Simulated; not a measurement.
Mc I, 115 electrons, occupied as [Rn] 5f14 6d10 7s2 7p2 7d1 (a chosen configuration; the ground configuration is not known).

Method: scalar-relativistic Kohn-Sham, r2SCAN, spin-polarised, spherical densities, finite nucleus; open shells are filled with parallel spins first (spin-orbit coupling, left out, can overturn this in heavy ions); meta-GGA in the generalised Kohn-Sham scheme; Fermi nuclear charge, rms radius 6.1 fm (estimated from 0.836 A^(1/3) + 0.57 fm); computed with a radial shooting solver on a logarithmic mesh with Libxc functionals.

Energy parts (hartree):
part                        energy
total                  -50433.0303
kinetic                 68448.7455
electron-nucleus      -135901.7288
Hartree                 17737.4280
exchange-correlation     -717.4749

Orbitals (lengths in bohr, moments of r in powers of bohr):
1s up: occ. 1; eigenvalue (hartree) -7609.334; <r> 0.009298; <r^4> 5.219e-08; <1/r> 201.3
1s down: occ. 1; eigenvalue (hartree) -7609.333; <r> 0.009298; <r^4> 5.219e-08; <1/r> 201.3
2s up: occ. 1; eigenvalue (hartree) -1572.470; <r> 0.03909; <r^4> 6.219e-06; <1/r> 47.51
2s down: occ. 1; eigenvalue (hartree) -1572.470; <r> 0.03909; <r^4> 6.219e-06; <1/r> 47.51
2p up: occ. 3; eigenvalue (hartree) -1157.020; <r> 0.04012; <r^4> 8.056e-06; <1/r> 32.57
2p down: occ. 3; eigenvalue (hartree) -1157.020; <r> 0.04012; <r^4> 8.056e-06; <1/r> 32.57
3s up: occ. 1; eigenvalue (hartree) -425.3344; <r> 0.1025; <r^4> 0.0002231; <1/r> 16.78
3s down: occ. 1; eigenvalue (hartree) -425.3341; <r> 0.1025; <r^4> 0.0002231; <1/r> 16.78
3p up: occ. 3; eigenvalue (hartree) -314.7420; <r> 0.1131; <r^4> 0.0003486; <1/r> 12.77
3p down: occ. 3; eigenvalue (hartree) -314.7417; <r> 0.1131; <r^4> 0.0003486; <1/r> 12.77
3d up: occ. 5; eigenvalue (hartree) -251.2643; <r> 0.1048; <r^4> 0.0002852; <1/r> 11.41
3d down: occ. 5; eigenvalue (hartree) -251.2640; <r> 0.1048; <r^4> 0.0002852; <1/r> 11.41
4s up: occ. 1; eigenvalue (hartree) -123.8270; <r> 0.2185; <r^4> 0.004143; <1/r> 7.300
4s down: occ. 1; eigenvalue (hartree) -123.8264; <r> 0.2185; <r^4> 0.004143; <1/r> 7.300
4p up: occ. 3; eigenvalue (hartree) -88.04354; <r> 0.2475; <r^4> 0.006991; <1/r> 5.832
4p down: occ. 3; eigenvalue (hartree) -88.04300; <r> 0.2475; <r^4> 0.006991; <1/r> 5.832
4d up: occ. 5; eigenvalue (hartree) -63.82777; <r> 0.2561; <r^4> 0.008557; <1/r> 5.194
4d down: occ. 5; eigenvalue (hartree) -63.82718; <r> 0.2561; <r^4> 0.008557; <1/r> 5.194
4f up: occ. 7; eigenvalue (hartree) -41.89530; <r> 0.2425; <r^4> 0.007661; <1/r> 4.817
4f down: occ. 7; eigenvalue (hartree) -41.89473; <r> 0.2425; <r^4> 0.007660; <1/r> 4.817
5s up: occ. 1; eigenvalue (hartree) -33.29945; <r> 0.4306; <r^4> 0.05938; <1/r> 3.450
5s down: occ. 1; eigenvalue (hartree) -33.29774; <r> 0.4306; <r^4> 0.05938; <1/r> 3.449
5p up: occ. 3; eigenvalue (hartree) -21.39706; <r> 0.5009; <r^4> 0.1108; <1/r> 2.789
5p down: occ. 3; eigenvalue (hartree) -21.39582; <r> 0.5009; <r^4> 0.1108; <1/r> 2.789
5d up: occ. 5; eigenvalue (hartree) -12.46258; <r> 0.5623; <r^4> 0.1860; <1/r> 2.392
5d down: occ. 5; eigenvalue (hartree) -12.46116; <r> 0.5623; <r^4> 0.1860; <1/r> 2.392
6s up: occ. 1; eigenvalue (hartree) -6.71626; <r> 0.8646; <r^4> 0.9663; <1/r> 1.602
6s down: occ. 1; eigenvalue (hartree) -6.71209; <r> 0.8649; <r^4> 0.9680; <1/r> 1.601
5f up: occ. 7; eigenvalue (hartree) -4.32268; <r> 0.6557; <r^4> 0.4027; <1/r> 1.973
5f down: occ. 7; eigenvalue (hartree) -4.32061; <r> 0.6556; <r^4> 0.4026; <1/r> 1.973
6p up: occ. 3; eigenvalue (hartree) -3.37305; <r> 1.080; <r^4> 2.443; <1/r> 1.225
6p down: occ. 3; eigenvalue (hartree) -3.37178; <r> 1.080; <r^4> 2.437; <1/r> 1.225
6d up: occ. 5; eigenvalue (hartree) -0.97202; <r> 1.472; <r^4> 10.01; <1/r> 0.8806
6d down: occ. 5; eigenvalue (hartree) -0.96297; <r> 1.453; <r^4> 9.153; <1/r> 0.8896
7s up: occ. 1; eigenvalue (hartree) -0.85671; <r> 2.059; <r^4> 33.68; <1/r> 0.6267
7s down: occ. 1; eigenvalue (hartree) -0.81231; <r> 1.998; <r^4> 29.31; <1/r> 0.6479
7p up: occ. 2; eigenvalue (hartree) -0.29450; <r> 3.018; <r^4> 167.8; <1/r> 0.4145
7p down: occ. 0; eigenvalue (hartree) -0.20400; <r> 2.990; <r^4> 169.3; <1/r> 0.4235
7d up: occ. 1; eigenvalue (hartree) -0.02557; <r> 8.722; <r^4> 14150; <1/r> 0.1436

The highest occupied level is 7d up at -0.696 eV. The configuration is held as typed, so some empty levels lie below it. Summed over all electrons, <r^2> = 168.6 bohr^2, which gives a Langevin (diamagnetic) susceptibility term of -134 x 10^-6 cm^3/mol. The electron density at the nucleus is 5.382e+07 e/bohr^3 (large components only). The density falls to 0.001 e/bohr^3 at r = 4.69 bohr.

The run behind this took 0.39 s of wall time on one thread (processor not recorded).
